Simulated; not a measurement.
Kinetic energies: the exact non-interacting value of the Kohn-Sham orbitals and orbital-free approximations, as 100 (|E| - |E exact|)/|E exact|, negative where the magnitude is too small. Species: Mn [Ar] 3d5 4s2; Sr [Kr] 5s2; Po16+ [Xe] 4f14; Mo35+ [He] 2s2 2p3; Re+ [Xe] 4f14 5d5 6s1. All-electron calculation, non-relativistic Kohn-Sham, r2SCAN, spin-polarised, spherical densities, point nucleus; meta-GGA in the generalised Kohn-Sham scheme. Program: a radial shooting solver on a logarithmic mesh with Libxc functionals. Every spin shell is full or empty, so the densities are truly spherical. Functionals are evaluated on that one density, not self-consistently.

exact (hartree): Mn 1150.06; Sr 3131.71; Po16+ 20593.9; Mo35+ 2688.54; Re+ 15784.5
Thomas-Fermi: Mn -6.60; Sr -5.75; Po16+ -4.56; Mo35+ -7.95; Re+ -4.74
von Weizsacker: Mn -47.25; Sr -54.45; Po16+ -64.97; Mo35+ -32.18; Re+ -63.78
TF + vW: Mn +46.15; Sr +39.80; Po16+ +30.47; Mo35+ +59.87; Re+ +31.48
LC94: Mn +0.01; Sr +0.07; Po16+ +0.03; Mo35+ -0.01; Re+ -0.01
APBEK: Mn +0.11; Sr +0.15; Po16+ +0.05; Mo35+ +0.04; Re+ +0.02
revAPBEK: Mn +0.39; Sr +0.35; Po16+ +0.19; Mo35+ +0.52; Re+ +0.17
Thakkar: Mn -0.36; Sr -0.47; Po16+ -0.78; Mo35+ -0.17; Re+ -0.78
Pearson: Mn -1.31; Sr -1.01; Po16+ -0.82; Mo35+ -2.52; Re+ -0.88
LKT: Mn +25.49; Sr +21.37; Po16+ +15.74; Mo35+ +36.37; Re+ +16.31
Ernzerhof: Mn -0.29; Sr -0.36; Po16+ -0.46; Mo35+ +0.83; Re+ -0.50

Time and hardware: 5 timed runs behind this took 0.17 to 0.58 s of wall time each (median 0.47 s), on one thread (processor not recorded).
